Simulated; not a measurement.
Born–Oppenheimer molecular dynamics of BClFH$_{3}$OS (8 atoms, charge 0, multiplicity 1). It starts at the highest image of a converged band. Of that band: The profile has 2 maxima (images 3, 5) with wells between them (image 4): this band takes more than one step, which may be the mechanism or a detour left from its start path. A vibrational analysis at the climbing image gives one clearly imaginary mode, 607i cm⁻¹: a first-order saddle point.

Method: RKS PBE/def2-SVP.

```
ensemble                      : NVE (velocity Verlet)
time step                     : 0.5 fs
steps asked                   : 200
starting velocities drawn for : 100 K
seed                          : 5354
```

Frames 1 fs apart, positions in Å, forces in eV/Å.

Velocities at 30 fs (Å/ps):

```
B -0.97 4.95 1.00
Cl 0.03 -0.49 0.25
F 1.61 -0.68 0.16
O -1.01 -0.99 -1.16
H -5.48 5.93 2.72
S -0.36 -0.57 -0.91
H 11.96 7.16 6.42
H -0.29 -2.36 15.77
```

```xyz
8
Properties=species:S:1:pos:R:3:forces:R:3 time_fs=30 energy_less_start_eV=0.025 T=68
B 0.084 0.247 0.116 0.02 0.57 -0.01
Cl -0.284 -0.628 2.146 -0.19 0.10 0.26
F 1.387 0.041 -0.047 0.35 -0.14 -0.25
O -0.818 -0.283 -0.747 0.06 -0.18 -0.14
H -1.747 -0.186 -0.496 -0.15 0.05 0.00
S -0.269 2.135 0.793 -0.80 -0.42 -0.18
H 0.978 2.336 1.226 0.71 0.08 0.19
H -0.459 0.866 1.957 0.01 -0.05 0.12
8
Properties=species:S:1:pos:R:3:forces:R:3 time_fs=31 energy_less_start_eV=0.011 T=86
B 0.083 0.252 0.117 0.08 0.49 -0.12
Cl -0.284 -0.628 2.147 -0.19 0.13 0.29
F 1.389 0.041 -0.047 0.21 -0.11 -0.23
O -0.819 -0.285 -0.748 -0.16 -0.08 0.04
H -1.753 -0.180 -0.494 0.14 0.02 -0.08
S -0.269 2.135 0.793 -0.35 -0.35 -0.01
H 0.993 2.343 1.233 0.25 0.00 0.03
H -0.460 0.864 1.973 0.02 -0.10 0.09
8
Properties=species:S:1:pos:R:3:forces:R:3 time_fs=32 energy_less_start_eV=0.008 T=90
B 0.082 0.258 0.118 0.14 0.41 -0.25
Cl -0.284 -0.629 2.147 -0.20 0.16 0.32
F 1.391 0.040 -0.047 0.08 -0.08 -0.21
O -0.820 -0.286 -0.749 -0.29 0.01 0.20
H -1.758 -0.174 -0.492 0.36 -0.01 -0.15
S -0.270 2.134 0.792 0.11 -0.26 0.17
H 1.010 2.350 1.240 -0.22 -0.09 -0.14
H -0.460 0.860 1.991 0.02 -0.15 0.06
8
Properties=species:S:1:pos:R:3:forces:R:3 time_fs=33 energy_less_start_eV=0.013 T=83
B 0.081 0.264 0.119 0.20 0.33 -0.38
Cl -0.285 -0.629 2.147 -0.21 0.18 0.36
F 1.393 0.039 -0.047 -0.06 -0.05 -0.18
O -0.821 -0.287 -0.750 -0.25 0.10 0.32
H -1.759 -0.167 -0.491 0.40 -0.02 -0.17
S -0.271 2.133 0.791 0.48 -0.19 0.30
H 1.025 2.357 1.246 -0.59 -0.16 -0.28
H -0.460 0.855 2.008 0.03 -0.20 0.03
8
Properties=species:S:1:pos:R:3:forces:R:3 time_fs=34 energy_less_start_eV=0.018 T=77
B 0.081 0.270 0.119 0.25 0.25 -0.51
Cl -0.285 -0.629 2.148 -0.21 0.19 0.40
F 1.395 0.038 -0.048 -0.19 -0.02 -0.16
O -0.823 -0.288 -0.751 -0.02 0.16 0.40
H -1.757 -0.161 -0.493 0.25 -0.01 -0.15
S -0.271 2.132 0.790 0.70 -0.13 0.38
H 1.034 2.362 1.250 -0.81 -0.20 -0.36
H -0.459 0.848 2.026 0.03 -0.25 0.01
8
Properties=species:S:1:pos:R:3:forces:R:3 time_fs=35 energy_less_start_eV=0.017 T=79
B 0.080 0.277 0.119 0.29 0.18 -0.65
Cl -0.285 -0.630 2.149 -0.21 0.19 0.44
F 1.396 0.037 -0.048 -0.31 0.01 -0.13
O -0.824 -0.289 -0.752 0.32 0.20 0.44
H -1.752 -0.155 -0.495 -0.02 0.03 -0.09
S -0.271 2.131 0.789 0.75 -0.10 0.38
H 1.036 2.365 1.250 -0.86 -0.22 -0.38
H -0.458 0.839 2.045 0.03 -0.28 -0.01
8
Properties=species:S:1:pos:R:3:forces:R:3 time_fs=36 energy_less_start_eV=0.007 T=91
B 0.080 0.283 0.118 0.32 0.12 -0.77
Cl -0.285 -0.630 2.149 -0.21 0.16 0.50
F 1.398 0.036 -0.048 -0.41 0.04 -0.11
O -0.825 -0.289 -0.752 0.66 0.22 0.46
H -1.747 -0.149 -0.499 -0.29 0.06 -0.03
S -0.271 2.130 0.789 0.63 -0.10 0.32
H 1.030 2.366 1.246 -0.74 -0.20 -0.34
H -0.457 0.827 2.063 0.03 -0.31 -0.02
8
Properties=species:S:1:pos:R:3:forces:R:3 time_fs=37 energy_less_start_eV=-0.008 T=111
B 0.080 0.290 0.117 0.34 0.09 -0.89
Cl -0.286 -0.630 2.150 -0.21 0.09 0.56
F 1.399 0.035 -0.049 -0.49 0.06 -0.09
O -0.826 -0.290 -0.752 0.85 0.25 0.50
H -1.745 -0.142 -0.502 -0.41 0.09 0.00
S -0.271 2.129 0.788 0.35 -0.13 0.19
H 1.017 2.366 1.240 -0.46 -0.16 -0.24
H -0.456 0.811 2.080 0.03 -0.30 -0.02
8
Properties=species:S:1:pos:R:3:forces:R:3 time_fs=38 energy_less_start_eV=-0.024 T=131
B 0.081 0.297 0.114 0.34 0.08 -0.98
Cl -0.286 -0.630 2.151 -0.20 -0.01 0.62
F 1.400 0.035 -0.049 -0.55 0.08 -0.08
O -0.826 -0.291 -0.752 0.82 0.29 0.57
H -1.747 -0.134 -0.506 -0.33 0.09 -0.03
S -0.270 2.128 0.788 -0.06 -0.18 0.00
H 0.999 2.364 1.231 -0.03 -0.08 -0.10
H -0.454 0.794 2.098 0.01 -0.27 -0.01
8
Properties=species:S:1:pos:R:3:forces:R:3 time_fs=39 energy_less_start_eV=-0.031 T=141
B 0.082 0.304 0.111 0.34 0.09 -1.05
Cl -0.286 -0.631 2.153 -0.19 -0.17 0.69
F 1.401 0.034 -0.050 -0.59 0.10 -0.06
O -0.826 -0.291 -0.751 0.60 0.35 0.66
H -1.752 -0.125 -0.510 -0.07 0.05 -0.09
S -0.270 2.127 0.787 -0.53 -0.24 -0.22
H 0.981 2.361 1.221 0.45 0.01 0.07
H -0.452 0.773 2.115 0.00 -0.18 0.00
8
Properties=species:S:1:pos:R:3:forces:R:3 time_fs=40 energy_less_start_eV=-0.032 T=141
B 0.083 0.311 0.107 0.32 0.13 -1.09
Cl -0.287 -0.631 2.154 -0.17 -0.39 0.75
F 1.402 0.033 -0.050 -0.61 0.10 -0.06
O -0.826 -0.291 -0.750 0.34 0.40 0.72
H -1.758 -0.116 -0.515 0.22 0.01 -0.15
S -0.270 2.126 0.787 -0.93 -0.29 -0.41
H 0.968 2.357 1.212 0.87 0.09 0.21
H -0.451 0.751 2.133 -0.03 -0.04 0.02
8
Properties=species:S:1:pos:R:3:forces:R:3 time_fs=41 energy_less_start_eV=-0.034 T=144
B 0.084 0.318 0.102 0.29 0.17 -1.10
Cl -0.287 -0.631 2.156 -0.14 -0.67 0.81
F 1.402 0.033 -0.051 -0.61 0.11 -0.06
O -0.825 -0.291 -0.749 0.16 0.42 0.74
H -1.761 -0.107 -0.521 0.41 -0.01 -0.18
S -0.270 2.125 0.786 -1.11 -0.30 -0.53
H 0.962 2.355 1.204 1.06 0.13 0.28
H -0.449 0.729 2.151 -0.06 0.15 0.04
```

Of the whole run (100 fs, mean temperature of the second half 615 K): The conserved energy stayed within 0.056 meV per atom of its start (net change 0.035 meV per atom), so the integration is sound. The kinetic energy rose, since the run started high on the potential surface and went downhill. It ends in pieces (BFH2OS + ClH), so much of that is their flight and rotation, not heat. A run of 0.1 ps of so small a system gives no equilibrium averages. The orbitals stay closed-shell, which can raise the energy where a bond breaks towards radicals; this wasn't checked here.

Time of the run: 4.7 min on 2 threads of Arm Neoverse V1, on a shared host, peak memory 0.12 GiB.
